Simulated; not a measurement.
Species: In2+. Configuration: [Kr] 4d10 5s1.

Calculated with a radial shooting solver on a logarithmic mesh with Libxc functionals: scalar-relativistic Kohn-Sham, exchange-only r2SCAN, spin-polarised, spherical densities, finite nucleus; open shells are filled with parallel spins first (spin-orbit coupling, left out, can overturn this in heavy ions); meta-GGA in the generalised Kohn-Sham scheme; Fermi nuclear charge, rms radius 4.6156 fm.

Energy parts (eV):
total: -159972.692
kinetic: 166806.035
electron-nucleus: -386088.581
Hartree: 63584.298
exchange: -4274.445

Orbitals (lengths in bohr, moments of r in powers of bohr; <r^-3> diverges for s and p1/2; r(max) is where P^2 peaks):
orbital  occ.  eigenvalue (eV)   r(max)  <r^-3>      <r>      <r^4>
1s up       1        -27824.37  0.01922       -  0.02972  3.725e-06
1s down     1        -27824.34  0.01922       -  0.02972  3.725e-06
2s up       1        -4196.132   0.1085       -   0.1285  0.0006517
2s down     1        -4196.146   0.1085       -   0.1285  0.0006517
2p up       3        -3764.871  0.08694    4375   0.1122  0.0004691
2p down     3        -3764.874  0.08694    4375   0.1122  0.0004691
3s up       1        -816.4971   0.3150       -   0.3477    0.02925
3s down     1        -816.4648   0.3150       -   0.3477    0.02925
3p up       3        -674.0183   0.3085   804.2   0.3466    0.03117
3p down     3        -673.9861   0.3085   804.2   0.3465    0.03116
3d up       5        -453.2655   0.2588   109.8   0.3243    0.02905
3d down     5        -453.2453   0.2588   109.8   0.3243    0.02904
4s up       1        -140.3525   0.7720       -   0.8517      1.007
4s down     1        -140.3018   0.7723       -   0.8514      1.002
4p up       3         -97.6837   0.8177   137.2   0.9246      1.494
4p down     3         -97.6132   0.8180   137.4   0.9231      1.471
4d up       5         -36.0421   0.9311   12.36    1.171      5.079
4d down     5         -35.6911   0.9292   12.61    1.154      4.604
5s up       1         -23.4653    2.083       -    2.371      59.88
5s down     0         -20.9729    2.053       -    2.369      61.96

The highest occupied level is 5s up at -23.465 eV. Spin moment in Bohr magnetons: 1.

The calculation behind this needed 0.24 s (wall time) on one thread (processor not recorded).
